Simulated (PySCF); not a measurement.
Lowest empty level (eV) of eight silicon and germanium compounds: PBE beside M06-2X, computed with PySCF for isolated molecules in the bases named; differences from unrounded values. The eight are the first of their class met in an unordered collection, after screening for sound electronic states; none was chosen by its value. Each molecule has one DFT geometry for both levels.

```
molecule                                                           basis  M06-2X    PBE  difference
-------------------------------------------------------------  ---------  ------  -----  ----------
Ge(F)2(Br)(Me) (CH3BrF2Ge), SMILES [F][Ge]([Br])([CH3])[F]     def2-TZVP    0.22  -1.93       -2.15
C₂H₄BClO₂Si, SMILES OB(C#C[SiH2]Cl)O                           def2-TZVP   -0.47  -2.22       -1.76
GeHClBr2, SMILES [Cl][GeH]([Br])[Br]                           def2-TZVP   -1.00  -3.02       -2.02
CH7Cl2NSi2, SMILES N([Si@@H]([SiH2]Cl)Cl)C                     def2-TZVP    0.18  -1.50       -1.68
C2H5NOSi, SMILES C[SiH2]N=C=O                                  def2-TZVP    1.15  -0.45       -1.60
Ge(H)(vinyl)(NH2)2 (C2H8GeN2), SMILES C=[CH][GeH]([NH2])[NH2]  def2-TZVP    0.48  -1.37       -1.85
CH8BNO2Si, SMILES C[SiH2]NB(O)O                                def2-TZVP    0.77  -0.67       -1.45
C3H8O2Si, SMILES C=C[Si](C)(O)O                                def2-TZVP    0.37  -1.49       -1.87
```

PBE lies below M06-2X in 8 and above it in 0 of the eight; the mean signed difference is -1.80 and the largest -2.15 eV.
